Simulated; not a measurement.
Two isomers of C6H16BN: A = `CC(C)B(N)C(C)C`, B = `BN(CC)C(C)(C)C`.

Isolated molecules relaxed with PBE0-D4/def2-TZVP; ΔE leaves out vibrations. CCSD(T)/CBS is the MP2 limit (def2-TZVPP, def2-QZVPP) plus CCSD(T) − MP2 in def2-TZVPP, frozen cores. Functionals use def2-TZVPP. B3LYP here is the variant with VWN-RPA as its local correlation; programs differ in this. Each species was taken in one conformer, which may not be the lowest.

Question: Which isomer does CCSD(T)/CBS put lower? Give the gap. (An estimate is asked.)

Answer: the program gave: A, by 98.6 kJ/mol.

Question: Give E(B) − E(A) in kJ/mol with LDA (SPW92), B3LYP, PBE0-D4, r2SCAN-D4, PBE-D4, B2PLYP, CCSD(T)/def2-TZVPP. (Best estimate.)

Answer: the program gave: LDA (SPW92) 90.0, B3LYP 109.9, PBE0-D4 107.4, r2SCAN-D4 106.1, PBE-D4 105.2, B2PLYP 104.2, CCSD(T)/def2-TZVPP 96.3. None reverses the order clearly.

Largest T1 diagnostic: 0.011.

The D4 term adds −6.9 kJ/mol with B3LYP and −3.4 kJ/mol with PBE0; it sums over pairs of atoms, weighted by their polarisabilities, and B3LYP, whose exchange is more repulsive, gets the larger term. In def2-TZVPP, CCSD(T) changes the Hartree–Fock value by −15.4 kJ/mol (the triples alone add −4.1 kJ/mol) and MP2 changes it by −13.8 kJ/mol.

Wall times of runs on species here (24 atoms): PBE0-D4/def2-TZVPP single point (2 runs), 3.4 s each; r2SCAN-D4/def2-TZVPP single point (2 runs), 5.5 to 6 s each; MP2/def2-QZVPP single point (2 runs), 7.5 s each; CCSD(T)/def2-TZVPP single point (2 runs), 26 to 43 s each. They ran on one NVIDIA H100 GPU, with 4 threads of AMD EPYC 7R13. The hosts and some GPUs were shared, and the program was a development build.
